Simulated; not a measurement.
The numbers below are computed, except where a source is named.
Species: K V. Configuration: [Ne] 3s2 3p3 (the NIST ground configuration). Level of theory: scalar-relativistic Kohn-Sham, PBE, spin-unpolarised, spherical densities, finite nucleus; Fermi nuclear charge, rms radius 3.4349 fm (a radial shooting solver on a logarithmic mesh with Libxc functionals).

Radial electron density D(r) = 4 pi r^2 rho(r):

| r (bohr) | D(r) (e/bohr) |
|---|---|
| 0.002982 | 0.4826 |
| 0.003336 | 0.5944 |
| 0.003761 | 0.7418 |
| 0.004207 | 0.9104 |
| 0.004743 | 1.131 |
| 0.005348 | 1.402 |
| 0.005981 | 1.709 |
| 0.006744 | 2.105 |
| 0.007543 | 2.550 |
| 0.008505 | 3.118 |
| 0.009513 | 3.746 |
| 0.01073 | 4.537 |
| 0.01209 | 5.463 |
| 0.01353 | 6.459 |
| 0.01525 | 7.674 |
| 0.01706 | 8.946 |
| 0.01923 | 10.45 |
| 0.02169 | 12.08 |
| 0.02426 | 13.69 |
| 0.02735 | 15.45 |
| 0.03059 | 17.08 |
| 0.03449 | 18.73 |
| 0.03889 | 20.17 |
| 0.04349 | 21.23 |
| 0.04904 | 21.98 |
| 0.05485 | 22.25 |
| 0.06185 | 22.02 |
| 0.06917 | 21.34 |
| 0.07799 | 20.21 |
| 0.08794 | 18.83 |
| 0.09836 | 17.51 |
| 0.1109 | 16.35 |
| 0.124 | 15.72 |
| 0.1399 | 15.73 |
| 0.1577 | 16.52 |
| 0.1764 | 17.85 |
| 0.1989 | 19.64 |
| 0.2224 | 21.25 |
| 0.2508 | 22.45 |
| 0.2805 | 22.69 |
| 0.3163 | 21.73 |
| 0.3566 | 19.52 |
| 0.3989 | 16.60 |
| 0.4497 | 13.04 |
| 0.503 | 9.865 |
| 0.5672 | 7.147 |
| 0.6395 | 5.440 |
| 0.7153 | 4.762 |
| 0.8064 | 4.755 |
| 0.902 | 5.029 |
| 1.017 | 5.202 |
| 1.147 | 4.969 |
| 1.283 | 4.334 |
| 1.446 | 3.348 |
| 1.617 | 2.355 |
| 1.824 | 1.427 |
| 2.04 | 0.7912 |
| 2.3 | 0.3656 |
| 2.593 | 0.1439 |
| 2.9 | 0.05124 |
| 3.27 | 0.01395 |
| 3.658 | 0.003392 |
| 4.124 | 0.0005882 |

D(r) has 3 maxima, at r = 0.0553, 0.272, 1.02 bohr, and minima at 0.131, 0.756 bohr, inside which lie 2.16, 10.42 electrons.

Run time: the calculation behind this needed 0.05 s of wall time on one thread (processor not recorded).
